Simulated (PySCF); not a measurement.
Several orderings of computed values.

Each SMILES stands for a single optimised conformer of the isolated species, non-relativistic unless stated; the electronic structure was computed with PySCF and density fitting.

The conformers computed, where there is a choice (atom-mapped SMILES and torsion angles):
- `[CH:1]#[C:2][c:3]1[n:4][s:5][c:6]([N:7]=[CH2:8])[n:9]1`: S5–C6–N7–C8 136°
- `[CH3:1][CH2:2][CH:3]([Cl:4])[Cl:5]`: C1–C2–C3–Cl4 67°
- `[CH3:1][NH:2][P:3]1(=[NH:4])[CH:5]=[CH:6][CH:7]=[CH:8]1`: C1–N2–P3–N4 -47°
- `[CH3:1][C:2]1[O:3][Si@@H:4]([PH2:5])[C@@H:6]1[CH3:7]`: H–P5–Si4–O3 -174°, H–P5–Si4–O3 -81°
- `[CH3:1][C@@:2]([F:3])([Cl:4])[C:5]=[C:6]=[O:7]`: C1–C2–C5–C6 156°

The conformers of `N[C@@H]1[C@H]2CC[C@@H](N)[C@@H]12`, `NC[C@H]1CC=NCC1` and `CCN1C[C@H](C)C=N1` aren't listed.

**Question.** Rank by HOMO–LUMO gap, highest first (PBE0/def2-SVPD at GFN2-xTB geometries).
A. `N[C@@H]1[C@H]2CC[C@@H](N)[C@@H]12`
B. `CCN1C[C@H](C)C=N1`
C. `CCC(Cl)Cl`
D. `C#Cc1nsc(N=C)n1`
E. `NC[C@H]1CC=NCC1`

**Answer.** C (8.57 eV), A (6.92 eV), E (6.81 eV), B (5.89 eV), D (4.86 eV).

**Question.** Rank by lowest triplet excitation (Tamm–Dancoff), highest first (TDA PBE0/def2-SVPD at GFN2-xTB geometries).
A. `CCC(Cl)Cl`
B. `C1CN=CC[C@@H]1CN`
C. `C#Cc1nsc(N=C)n1`
D. `N[C@@H]1[C@H]2CC[C@@H](N)[C@@H]12`
E. `CCN1C[C@H](C)C=N1`

**Answer.** A (6.30 eV), D (5.64 eV), B (4.14 eV), E (3.38 eV), C (2.92 eV).

**Question.** Rank by lowest singlet excitation, highest first (TDDFT PBE0/def2-SVPD at GFN2-xTB geometries).
A. `CCC(Cl)Cl`
B. `N[C@@H]1[C@H]2CC[C@@H](N)[C@@H]12`
C. `[C@H]1(C)CN(CC)N=C1`
D. `C#Cc1nsc(N=C)n1`

**Answer.** A (7.00 eV), B (5.84 eV), C (5.00 eV), D (3.86 eV).

**Question.** Rank by static isotropic polarisability, highest first (PBE0/def2-SVPD at GFN2-xTB geometries).
A. `NC[C@H]1CC=NCC1`
B. `C#Cc1nsc(N=C)n1`
C. `CCC(Cl)Cl`
D. `CCN1C[C@H](C)C=N1`

**Answer.** B (102.6 au), D (86.8 au), A (84.4 au), C (66.0 au).

**Question.** By how much do the two ends of that ranking differ?

**Answer.** By 36.6 au, between `C#Cc1nsc(N=C)n1` and `CCC(Cl)Cl`.

**Question.** Rank by HOMO energy, highest first (PBE0/def2-SVPD at GFN2-xTB geometries).
A. `NC[C@H]1CC=NCC1`
B. `N[C@@H]1[C@H]2CC[C@@H](N)[C@@H]12`
C. `CCC(Cl)Cl`
D. `C#CC1=NSC(N=C)=N1`
E. `C[C@H]1CN(CC)N=C1`

**Answer.** E (-5.60 eV), B (-6.20 eV), A (-6.62 eV), D (-7.16 eV), C (-8.65 eV).

**Question.** By how much do the two ends of that ranking differ?

**Answer.** By 3.05 eV, between `CCN1C[C@H](C)C=N1` and `CCC(Cl)Cl`.

**Question.** Rank by smallest rotational constant, highest first (GFN2-xTB).
A. `CNP1(=N)C=CC=C1`
B. `C#Cc1nsc(N=C)n1`
C. `C[C@@](F)(Cl)[C]=C=O` [radical]
D. `C[C]1O[Si@@H](P)[C@@H]1C` [radical]
E. `CCC(Cl)Cl`

**Answer.** E (1.515 GHz), A (1.320 GHz), C (1.221 GHz), D (0.975 GHz), B (0.764 GHz).

Timing: 8 timed runs behind this (inputs of 10 to 20 atoms) needed 11 to 96 s of wall time each (median 46 s), on one thread of various AMD EPYC, Arm Neoverse and Intel Xeon processors. The hosts were shared, so the times are rough.
